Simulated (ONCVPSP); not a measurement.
tantalum (Ta): ONCV pseudisation with Wu-Cohen, fully relativistic reference atom.

ONCVPSP 4.0.1 input, shortened (lines: element, Z, core and valence counts, functional; n l f; lmax; l rc ep ncon nbas qcut; lloc lpopt rc5 dvloc0; l nproj debl; icmod fcfact rcfact), Wu-Cohen, fully relativistic:

```
  Ta 73.00   12    2  -118130      upf
    1    0    2.00
    2    0    2.00
    2    1    6.00
    3    0    2.00
    3    1    6.00
    3    2   10.00
    4    0    2.00
    4    1    6.00
    4    2   10.00
    4    3   14.00
    5    0    2.00
    5    1    6.00
    5    2    3.00
    6    0    2.00
    2
    0    2.15    0.00    4    8    2.60
    1    2.25    0.45    4    7    3.50
    2    2.95    0.00    4    9    4.50
    4    5    2.00    0.00
    0    2    0.40
    1    2    2.10
    2    3    0.80
    4    0.75    0.00
```

Open shells are filled in proportion to 2j + 1.

Problem. Does this generation succeed?

Solution. No. ONCVPSP 4.0.1 stopped with "optimize: ERROR ps0norm > uunorm, code will stop": the continuity conditions at rc already need more norm inside rc than the all-electron wave has, so norm conservation cannot be met. It happened in the s channel.

Run time: the ONCVPSP run behind this lasted 0.48 s of wall time on one thread (processor not recorded).
